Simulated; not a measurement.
Results of a calculation; reference values are marked as such.
Sg3+, 103 electrons, occupied as [Rn] 5f14 6d3 (the NIST ground configuration). Code: a radial shooting solver on a logarithmic mesh with Libxc functionals. Model: scalar-relativistic Kohn-Sham, SCAN, spin-polarised, spherical densities, finite nucleus; open shells are filled with parallel spins first (spin-orbit coupling, left out, can overturn this in heavy ions); meta-GGA in the generalised Kohn-Sham scheme; Fermi nuclear charge, rms radius 5.97 fm (estimated from 0.836 A^(1/3) + 0.57 fm).

Normalised radial functions P(r) = r R(r), r in bohr:

```
   r/bohr * 6p down, o 5f down (the largest magnitude, 1.18, reaches the edge; | marks zero, & curves that meet)
0.0005535                             &
0.0006496                             &
0.0007562                             &
0.0008803                             &
 0.001025                             &
 0.001203                             &
   0.0014                             &
  0.00163                             &
 0.001898                             &
 0.002227                             &
 0.002592                             &
 0.003018                             o*
 0.003513                             o*
 0.004123                             o*
   0.0048                             o*
 0.005588                             o*
 0.006505                             o *
 0.007634                             o *
 0.008887                             o *
  0.01035                             o  *
  0.01204                             o  *
  0.01413                             o   *
  0.01645                             o   *
  0.01915                             o   *
   0.0223                             o    *
  0.02617                             o    *
  0.03046                             o   *
  0.03547                             |o *
  0.04129                             |o*
  0.04845                             * o
   0.0564                           * | o
  0.06566                         *   |  o
  0.07644                       *     |    o
  0.08971                       *     |      o
   0.1044                        *    |        o
   0.1216                          *  |          o
   0.1415                             |*           o
   0.1661                             |    *         o
   0.1934                             |       *      o
   0.2251                             |       *    o
   0.2621                             |     *   o
   0.3075                             |*  o
    0.358                       * o   |
   0.4168                 o*          |
   0.4852          o      *           |
   0.5694    o               *        |
   0.6629  o                        * |
   0.7717  o                          |      *
   0.8983     o                       |               *
    1.054         o                   |                     *
    1.227              o              |                       *
    1.429                  o          |                     *
    1.663                      o      |                 *
    1.952                         o   |           *
    2.272                          o  |       *
    2.645                            o|   *
     3.08                            o| *
    3.614                             o*
    4.207                             &
    4.898                             &
    5.702                             &
    6.691                             &
     7.79                             &
```

6p down: eigenvalue -67.196 eV, 4 radial nodes at r = 0.0490, 0.139, 0.313, 0.683 bohr, <r> = 1.36 bohr, 90 % of the charge inside 1.94 bohr. 5f down: eigenvalue -57.617 eV, 1 radial node at r = 0.332 bohr, <r> = 0.856 bohr, 90 % of the charge inside 1.32 bohr.

Run time: the run behind this took 0.36 s of wall time on one thread (processor not recorded).
